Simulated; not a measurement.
Values are calculated unless marked as measured or tabulated.
Sg IV, 103 electrons, occupied as [Rn] 5f14 6d3 (the NIST ground configuration). Code: a radial shooting solver on a logarithmic mesh with Libxc functionals. Model: Dirac Kohn-Sham, PBE, spin-unpolarised, spherical densities, point nucleus; open shells are shared between the two j in proportion to 2j + 1.

Normalised radial functions P(r) = r R(r) (large component), r in bohr:

r            6s1/2    5f7/2    6d3/2
0.0006416   0.0939   0.0000   0.0000
0.0008696   0.1100   0.0000   0.0000
0.001179    0.1271   0.0000   0.0001
0.001597    0.1443   0.0000   0.0002
0.002165    0.1595   0.0000   0.0003
0.00291     0.1694   0.0000   0.0006
0.003944    0.1699   0.0000   0.0011
0.005345    0.1543   0.0000   0.0021
0.007245    0.1153   0.0001   0.0042
0.009818    0.0472   0.0003   0.0084
0.01331    -0.0490   0.0009   0.0164
0.01803    -0.1567   0.0026   0.0312
0.02444    -0.2360   0.0075   0.0566
0.03312    -0.2256   0.0200   0.0953
0.04489    -0.0768   0.0502   0.1437
0.06036     0.1667   0.1131   0.1815
0.0818      0.3400   0.2324   0.1706
0.1109      0.1989   0.4109   0.0655
0.1502     -0.2349   0.5928  -0.1194
0.2036     -0.4662   0.6321  -0.2507
0.276      -0.0367   0.3576  -0.1502
0.374       0.5985  -0.2392   0.1659
0.5069      0.4371  -0.8774   0.3795
0.6869     -0.5133  -1.1728   0.1901
0.931      -1.1547  -1.0256  -0.2943
1.262      -0.9691  -0.6595  -0.7058
1.696      -0.4616  -0.3282  -0.8109
2.299      -0.1213  -0.1183  -0.6338
3.116      -0.0160  -0.0288  -0.3432
4.223      -0.0009  -0.0041  -0.1197
5.723      0.0000  -0.0003  -0.0228

6s1/2: eigenvalue -118.36 eV, 5 radial nodes at r = 0.0115, 0.0496, 0.129, 0.280, 0.590 bohr, <r> = 1.08 bohr, 90 % of the charge inside 1.53 bohr. 5f7/2: eigenvalue -55.407 eV, 1 radial node at r = 0.335 bohr, <r> = 0.874 bohr, 90 % of the charge inside 1.35 bohr. 6d3/2: eigenvalue -30.192 eV, 3 radial nodes at r = 0.124, 0.323, 0.782 bohr, <r> = 1.92 bohr, 90 % of the charge inside 2.86 bohr.

Timing: the calculation behind this needed 0.23 s on one thread (processor not recorded).
